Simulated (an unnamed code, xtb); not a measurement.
PBE against CCSD(T) for [SH2F]+, multiplicity 1. Each level is taken at its own relaxed geometries (xtb for GFN1-xTB, GFN2-xTB; the unnamed code for the rest; where no basis is named, def2-TZVP; correlated levels with the program's default frozen cores; DFT functionals carry a dispersion term only where D3 is named).

The structure compared is the lowest at CCSD(T) among those that both levels reach and that pass the checks made (modes over 15 cm⁻¹, clear bonding, no singlet with degenerate open orbitals and, where defined, T1 under 0.022 for singlets or 0.03 for open shells and <S²> within 0.1 of the pure value). Its geometry at CCSD(T):

```xyz
4

S      0.0224    -0.5306    -0.0501
F     -0.6314     0.1445     1.1805
H     -0.5691     0.2004    -1.0333
H      1.1781     0.1858    -0.0971
```
Charge +1, spin multiplicity 1.

```json
[
 {"quantity": "C2v saddle (trigonal planar; mode on H atoms) above the Cs minimum (kcal/mol)", "GFN1-xTB": "-", "GFN2-xTB": "-", "HF/6-31G*": "50.4", "HF": "50.0", "PBE": "43.9", "r2SCAN0": "45.1", "MP2": "46.2", "CCSD(T)": "46.1", "PBE − CCSD(T)": "-2.2"},
 {"quantity": "mean S–F bond (Å)", "GFN1-xTB": "1.570", "GFN2-xTB": "1.583", "HF/6-31G*": "1.545", "HF": "1.511", "PBE": "1.566", "r2SCAN0": "1.533", "MP2": "1.545", "CCSD(T)": "1.548", "PBE − CCSD(T)": "+0.018"},
 {"quantity": "mean S–H bond (Å)", "GFN1-xTB": "1.341", "GFN2-xTB": "1.386", "HF/6-31G*": "1.330", "HF": "1.341", "PBE": "1.379", "r2SCAN0": "1.357", "MP2": "1.355", "CCSD(T)": "1.361", "PBE − CCSD(T)": "+0.019"},
 {"quantity": "highest mode (cm⁻¹)", "GFN1-xTB": "2524", "GFN2-xTB": "2139", "HF/6-31G*": "2921", "HF": "2775", "PBE": "2462", "r2SCAN0": "2621", "MP2": "2652", "CCSD(T)": "2595", "PBE − CCSD(T)": "-133"},
 {"quantity": "harmonic zero-point energy (kcal/mol)", "GFN1-xTB": "12.40", "GFN2-xTB": "11.21", "HF/6-31G*": "14.96", "HF": "14.52", "PBE": "12.73", "r2SCAN0": "13.60", "MP2": "13.67", "CCSD(T)": "13.43", "PBE − CCSD(T)": "-0.70"}
]
```

A dash: that level gave no like point that passes the checks.

Energy differences are electronic, without zero-point terms. The ab initio and DFT runs are restricted. Only some starts were tried; other isomers or loose complexes may lie lower. Modes are matched by rank, not by symmetry. 

CCSD(T) is a level with limits of its own, so these are differences from it and not errors. Differences are taken before rounding.
Bonds are judged by distance (1.2 times the sum of covalent radii, 1.32 for bridging hydrogen, 1.5 where pieces are held stiffly; atoms across a flat four-ring of two O, N, S or halogen bridges, and doubly bridged s-block atoms, are not joined).
